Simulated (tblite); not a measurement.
Level: GFN2-xTB in tblite, geometry and Hessian alike; calculated harmonic values, unscaled, isolated species. Against measured fundamentals such values can be off by several per cent, at times by over 20. Modes of hydrogen on silicon and sulfur can be 10 to 20 % off. One conformer each. Thermal functions are those of the rigid rotor and harmonic oscillator, without mixing of conformers.

**Question.** Order these by their ideal-gas entropy at 500 K and 1 bar, highest first (cal/(mol K)).
A. `FC1=C[C@H](Cl)C=C1`
B. `[C@@H](OC)([C@@H](F)OC)F`
C. `O=c1ccsc(c1)S`
D. `S=[P@](N([SiH3])[SiH3])(C)CC`
E. `C=CC(=C)N([SiH3])[SiH3]`
F. `CNC(=O)/C=C\OC(C)C`

**Answer.** D (150.4), F (139.8), E (126.0), B (117.6), C (107.0), A (95.4).

```
                       SMILES  atoms  mass (u)  symmetry number  modes under 300 cm⁻¹  ZPE (kcal/mol)  S translation (cal/(mol K))  S rotation  S vibration      S    Cp
CC[P@@](C)(=S)N([SiH3])[SiH3]     22    183.01                1                    14            99.6                         44.1        32.0         74.3  150.4  72.9
           CNC(=O)/C=C\OC(C)C     23    143.09                1                    10           120.3                         43.4        31.8         64.7  139.8  66.8
      C=CC(=C)N([SiH3])[SiH3]     18    129.04                1                     8            80.2                         43.1        30.4         52.5  126.0  59.3
       CO[C@@H](F)[C@@H](F)OC     16    126.05                1                     8            75.7                         43.0        30.1         44.5  117.6  48.8
                O=c1ccsc(S)c1     12    143.97                1                     4            45.6                         43.4        30.9         32.7  107.0  42.3
           FC1=C[C@H](Cl)C=C1     11    118.00                1                     2            46.2                         42.8        29.5         23.0   95.4  36.0
```

Entropies and Cp are for 500 K and 1 bar.

Run times: 4 of the runs behind this (GFN2-xTB harmonic vibrations; inputs of 12 to 23 atoms) needed 0.68 to 1.7 s of wall time each, on one thread of various Arm Neoverse and Intel Xeon processors. The hosts were shared, so the times are rough.
